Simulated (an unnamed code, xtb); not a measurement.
# Two conformers of CH2ClGeSi+

Structure X is `Cl[SiH+][CH]=[Ge]`, a singlet and structure Y is `Cl[SiH+][CH]=[Ge]`, a singlet. Both are isolated ions in the gas phase, relaxed with r2SCAN-D4/def2-SVP.

X (Å):

```xyz
6

C    -0.6891   -0.5140   -0.0446
Cl    0.6043    1.9422   -1.8184
Ge   -1.0325   -2.1864    0.6525
Si    0.4523    0.0302   -1.2502
H     1.3886   -0.8760   -1.9396
H    -1.3285    0.2819    0.3869
```

Y (Å):

| atom | x (Å) | y (Å) | z (Å) |
| --- | --- | --- | --- |
| C | 0.5066 | 0.0530 | 0.9323 |
| Cl | -2.4784 | 0.3622 | 2.1740 |
| Ge | 1.1099 | -1.0067 | 2.3204 |
| Si | -1.0940 | 0.7286 | 0.7605 |
| H | -1.5767 | 1.5745 | -0.3467 |
| H | 1.2130 | 0.2972 | 0.1168 |

Estimate E(Y) − E(X) at the level CCSD(T)/def2-TZVP.

Too close to call at this level: CCSD(T)/def2-TZVP gives E(Y) − E(X) = −0.38 kcal/mol.

Level by level:

```tsv
level	geometry	E(Y) − E(X) (kcal/mol)	departure from the last row (kcal/mol)	job, with rough time for the two
r2SCAN-D4/def2-SVP	r2SCAN-D4/def2-SVP	−0.30	+0.08	optimisation, 49 s
HF/def2-TZVP	r2SCAN-D4/def2-SVP	−0.45	−0.07	part of the CCSD(T) run
MP2/def2-TZVP	r2SCAN-D4/def2-SVP	−0.42	−0.04	part of the CCSD(T) run
CCSD(T)/def2-TZVP	r2SCAN-D4/def2-SVP	−0.38		single point, 93 s
```

The largest departure from CCSD(T)/def2-TZVP is that of r2SCAN-D4/def2-SVP, 0.08 kcal/mol. Levels run at GFN2-xTB geometries aren't shown.

With harmonic frequencies from r2SCAN-D4/def2-SVP (ideal gas, rigid rotor, one conformer each, 298.15 K, 1 atm): on the last row, ΔE + ΔZPE = −0.37 kcal/mol. A mode under 50 cm⁻¹ makes harmonic enthalpies and free energies unreliable, so none is given.

The correlated steps freeze 20 core orbitals; the filled d shell of Ge is correlated, in a basis made for valence electrons. Programs: unnamed code; the last row on 2 threads of Arm Neoverse V2 on a shared host.
